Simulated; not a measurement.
Results of a calculation; reference values are marked as such.
The table gives one normalised radial function P(r) = r R(r) of Cm36+ in [Kr] 4d10 4f14 (r in bohr). Level of theory: scalar-relativistic Kohn-Sham, SCAN, spin-polarised, spherical densities, finite nucleus; meta-GGA in the generalised Kohn-Sham scheme; Fermi nuclear charge, rms radius 5.8153 fm (a radial shooting solver on a logarithmic mesh with Libxc functionals).

r               P
0.0007654   0.0087
0.0009887   0.0131
0.001277    0.0196
0.001663    0.0296
0.002148    0.0442
0.002775    0.0658
0.003585    0.0972
0.00463     0.1426
0.005981    0.2065
0.007726    0.2939
0.009981    0.4083
0.013       0.5524
0.01679     0.7048
0.02169     0.8369
0.02801     0.8906
0.03618     0.7851
0.04674     0.4440
0.06038    -0.1400
0.07799    -0.8149
0.1016     -1.2441
0.1312     -0.9960
0.1695      0.0098
0.2189      1.2930
0.2828      2.0534
0.3653      1.8615
0.4718      1.0833
0.6095      0.3948
0.7936      0.0773
1.025       0.0078
1.324       0.0003
1.711       0.0000

Which n and l does it have? It may be an empty orbital.

Answer. n = 4, l = 1: the number of nodes gives n - l - 1 = 2, the rise at small r (about r^(l+1), flatter next to the nucleus through relativity) gives l, and the extent must fit the shell. The curve is that of 4p. 4p: eigenvalue -2344.2 eV, 2 radial nodes at r = 0.0572, 0.169 bohr, <r> = 0.318 bohr, 90 % of the charge inside 0.457 bohr.

The calculation behind this took 0.22 s of wall time on one thread (processor not recorded).
